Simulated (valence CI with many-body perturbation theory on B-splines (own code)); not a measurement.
**Energy levels of Es¹⁸⁺**

Computed by configuration interaction combined with many-body perturbation theory (CI+MBPT): three valence electrons over a frozen Dirac-Fock core [Xe] 4f14 5d10, a basis of 7 s, 7 p, 7 d, 7 f, 4 g, 2 h functions for each j, with the one-electron correlation potential Σ1, the two-electron term Σ2, the three-electron term Σ3, Breit, model QED; selected CI, second order for the rest, scaled by the run's own slope (own B-spline code, finite nucleus).

No measured levels were compared; by estimate terms of the open shell hold to a few per cent of their energy, and close levels can change places; configurations with another count of f electrons can be misplaced by thousands of cm⁻¹.

Levels 46 to 90 of 194, with energies above the lowest level, (5f5/2 6s^2) J=5/2. "Leading %" is the weight of the configuration and term that name the level; weights of strongly mixed levels are sums over their largest components and can fall short. In the jj column 3d3/2^4 stands for four electrons in 3d with j = 3/2. Lifetimes count E1, E2, E3, M1 and M2 decay at the calculated energies, and are blank where another channel may lead or the interval is too uncertain; long ones can be off by a factor of two.

| No. | Configuration | Term | J | E (cm⁻¹) | Leading % | Second component | Lifetime | Leading jj |
| --- | --- | --- | --- | --- | --- | --- | --- | --- |
| 46 | 5f³ | ²G° | 7/2 | 413200 | 48 | 33 % 5f³ ⁴F° | 11.0 ns | 5f5/2^2 5f7/2 (94 %) |
| 47 | 5f³ | ⁴I° | 15/2 | 418030 | 51 | 37 % 5f³ ²K° | 774 ns | 5f5/2^2 5f7/2 (58 %) |
| 48 | 5f³ | ⁴G° | 7/2 | 419820 | 64 | 26 % 5f³ ⁴F° | 23.6 ns | 5f5/2^2 5f7/2 (87 %) |
| 49 | 5f³ | ²H° | 11/2 | 424520 | 45 | 25 % 5f³ ²I° | 3.67 ns | 5f5/2^2 5f7/2 (67 %) |
| 50 | 5f³ | ²K° | 13/2 | 425900 | 67 | 26 % 5f³ ⁴I° | 17.4 ns | 5f5/2 5f7/2^2 (65 %) |
| 51 | 5f³ | ⁴F° | 9/2 | 425980 | 35 | 20 % 5f³ ²H° | 554 ps | 5f5/2 5f7/2^2 (48 %) |
| 52 | 5f³ | ⁴D° | 3/2 | 426290 | 34 | 29 % 5f³ ²D° | 3.25 ns | 5f5/2^2 5f7/2 (73 %) |
| 53 | 5f³ | ²P° | 1/2 | 427210 | 53 | 46 % 5f³ ⁴D° | 29.7 ns | 5f5/2^2 5f7/2 (93 %) |
| 54 | 5f³ | ²D° | 5/2 | 427300 | 38 | 37 % 5f³ ⁴D° | 5.42 ns | 5f5/2^2 5f7/2 (86 %) |
| 55 | 5f²6p | ⁴I° | 9/2 | 430090 | 42 | 23 % 5f²6p ²H° | 179 ps | 5f5/2^2 6p1/2 (72 %) |
| 56 | 5f³ | ⁴G° | 9/2 | 433670 | 58 | 30 % 5f³ ²H° | 7.10 ns | 5f5/2 5f7/2^2 (76 %) |
| 57 | 5f³ | ²G° | 7/2 | 434090 | 45 | 36 % 5f³ ⁴F° | 2.29 ns | 5f5/2 5f7/2^2 (90 %) |
| 58 | 5f³ | ²L° | 15/2 | 435320 | 54 | 37 % 5f³ ⁴I° | 2.25 μs | 5f5/2^2 5f7/2 (40 %) |
| 59 | 5f³ | ²D° | 3/2 | 436660 | 34 | 25 % 5f³ ⁴S° | 5.82 ns | 5f5/2 5f7/2^2 (78 %) |
| 60 | 5f³ | ²H° | 11/2 | 437420 | 68 | 24 % 5f³ ²I° | 12.6 ns | 5f5/2 5f7/2^2 (64 %) |
| 61 | 5f³ | ²D° | 5/2 | 441140 | 45 | 18 % 5f²6p ⁴G° | 348 ps | 5f5/2 5f7/2^2 (60 %) |
| 62 | 5f²6p | ²G° | 7/2 | 443250 | 36 | 35 % 5f²6p ⁴H° | 129 ps | 5f5/2^2 6p1/2 (87 %) |
| 63 | 5f²6p | ⁴G° | 5/2 | 443550 | 32 | 26 % 5f³ ²D° | 214 ps | 5f5/2^2 6p1/2 (54 %) |
| 64 | 5f³ | ⁴D° | 1/2 | 445750 | 51 | 42 % 5f³ ²P° | 2.69 ns | 5f5/2 5f7/2^2 (87 %) |
| 65 | 5f³ | ⁴G° | 11/2 | 445810 | 53 | 22 % 5f³ ²I° | 2.07 ns | 5f5/2 5f7/2^2 (80 %) |
| 66 | 5f³ | ²H° | 9/2 | 447010 | 55 | 19 % 5f³ ⁴F° | 3.94 ns | 5f5/2 5f7/2^2 (61 %) |
| 67 | 5f³ | ⁴D° | 3/2 | 448280 | 28 | 17 % 5f²6p ²D° | 298 ps | 5f5/2 5f7/2^2 (50 %) |
| 68 | 5f³ | ⁴D° | 7/2 | 449010 | 82 | 8 % 5f³ ²F° | 2.86 ns | 5f5/2 5f7/2^2 (59 %) |
| 69 | 5f³ | ²I° | 13/2 | 449670 | 85 | 10 % 5f³ ²K° | 3.32 ns | 5f5/2 5f7/2^2 (92 %) |
| 70 | 5f³ | ²L° | 17/2 | 454260 | 100 |  | 8.26 ms | 5f5/2 5f7/2^2 (100 %) |
| 71 | 5f³ | ²G° | 9/2 | 456670 | 34 | 18 % 5f³ ²H° | 451 ps | 5f7/2^3 (53 %) |
| 72 | 5f³ | ²F° | 5/2 | 457040 | 46 | 28 % 5f³ ⁴D° | 997 ps | 5f5/2 5f7/2^2 (82 %) |
| 73 | 5f³ | ²K° | 15/2 | 457110 | 55 | 34 % 5f³ ²L° | 316 ns | 5f7/2^3 (68 %) |
| 74 | 5f³ | ²D° | 3/2 | 457870 | 35 | 19 % 5f²6p ⁴F° | 230 ps | 5f5/2^2 6p1/2 (43 %) |
| 75 | 5f²6p | ⁴H° | 9/2 | 458920 | 22 | 17 % 5f³ ²G° | 168 ps | 5f5/2 5f7/2 6p1/2 (72 %) |
| 76 | 5f²6p | ⁴I° | 11/2 | 459090 | 47 | 16 % 5f²6p ⁴H° | 135 ps | 5f5/2 5f7/2 6p1/2 (90 %) |
| 77 | 5f²6p | ⁴G° | 7/2 | 460900 | 30 | 16 % 5f²6p ⁴F° | 132 ps | 5f5/2 5f7/2 6p1/2 (94 %) |
| 78 | 5f²6p | ⁴F° | 5/2 | 464260 | 31 | 21 % 5f²6p ⁴D° | 143 ps | 5f5/2 5f7/2 6p1/2 (84 %) |
| 79 | 5f6s6p | ⁴F | 7/2 | 467460 | 43 | 26 % 5f6s6p ⁴G | 984 ps | 5f5/2 6s 6p3/2 (97 %) |
| 80 | 5f³ | ²F° | 7/2 | 467480 | 27 | 16 % 5f³ ²G° | 230 ps | 5f5/2 5f7/2 6p1/2 (50 %) |
| 81 | 5f³ | ²D° | 3/2 | 467700 | 50 | 28 % 5f³ ²P° | 5.22 ns | 5f7/2^3 (84 %) |
| 82 | 5f³ | ²H° | 11/2 | 468590 | 48 | 23 % 5f³ ²I° | 1.33 ns | 5f7/2^3 (71 %) |
| 83 | 5f³ | ²G° | 9/2 | 468600 | 15 | 12 % 5f²6p ²H° | 162 ps | 5f5/2 5f7/2 6p1/2 (72 %) |
| 84 | 5f6s6p | ⁴F | 5/2 | 469010 | 47 | 24 % 5f6s6p ⁴D | 373 ps | 5f5/2 6s 6p3/2 (99 %) |
| 85 | 5f³ | ²F° | 7/2 | 473770 | 44 | 39 % 5f³ ²G° | 1.63 ns | 5f5/2 5f7/2^2 (76 %) |
| 86 | 5f6s6p | ⁴D | 3/2 | 474340 | 63 | 30 % 5f6s6p ⁴F | 582 ps | 5f5/2 6s 6p3/2 (99 %) |
| 87 | 5f³ | ²G° | 9/2 | 476310 | 62 | 9 % 5f³ ²H° | 417 ps | 5f5/2 5f7/2^2 (49 %) |
| 88 | 5f²6p | ²I° | 13/2 | 476440 | 37 | 24 % 5f²6p ²K° | 127 ps | 5f5/2 5f7/2 6p1/2 (74 %) |
| 89 | 5f6s6p | ⁴G | 9/2 | 476490 | 53 | 30 % 5f6s6p ⁴F | 1.10 μs | 5f5/2 6s 6p3/2 (76 %) |
| 90 | 5f²6p | ⁴D° | 1/2 | 476510 | 37 | 29 % 5f²6p ²P° | 128 ps | 5f5/2^2 6p1/2 (85 %) |

Where two levels of one J and parity lie close, their mixing, g and order are uncertain.

Timing: the run behind this needed 2.2 min on one thread of Intel Xeon at 2.3 GHz. The host was shared, so the time is rough.
